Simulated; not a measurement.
HCl2Si, charge +1, singlet, at a GFN2-xTB geometry (a state made from the parent by changing its charge); B3LYP/def2-QZVPP run with an electronic-structure code.

The program was given this input:
Input:
```yaml
crystal:
  periodic: [false, false, false]
  atoms:
    - {symbol: Cl, position_ang: [-1.70944889, -0.32375147, 0.00340062]}
    - {symbol: Si, position_ang: [-0.00677117, 0.59276656, 0.00857423]}
    - {symbol: Cl, position_ang: [1.71640620, -0.28443079, -0.00953919]}
    - {symbol: H, position_ang: [-0.02347780, 2.04036659, -0.01568345]}
basis:
  gaussian:
    orbitals: def2-QZVPP.json
hamiltonian:
  xc: b3lyp
total_charge: 1
```
The basis file holds def2-QZVPP in the JSON format of the Basis Set Exchange.

The log (banner, timings and long lists left out):

```
Functional definition: B3LYP
1140 factors; their error is unknown
mean field evaluation 1: about -32933.8749 eV, gradient 3.3e1 eV
mean field evaluation 2: about -32934.0940 eV, gradient 3.4e1 eV
mean field evaluation 4: about -32936.1051 eV, gradient 1.8e0 eV
mean field evaluation 8: about -32936.1112 eV, gradient 7.2e-2 eV
mean field evaluation 16: about -32936.1364 eV, gradient 2.5e-5 eV
mean field -32936.13636454 eV, -1210.3806864817 hartree, gradient 1.9e-5 eV, S^2 0.000000; 0 other end points of the search recorded, 0 dependent functions left out
reference -32936.13659572 eV, -1210.3806949774 hartree; 24, 24 occupied and 216, 216 virtual orbitals, 1140 factors
Total energy: -32936.13659572 eV, -1210.3806949774 hartree
```
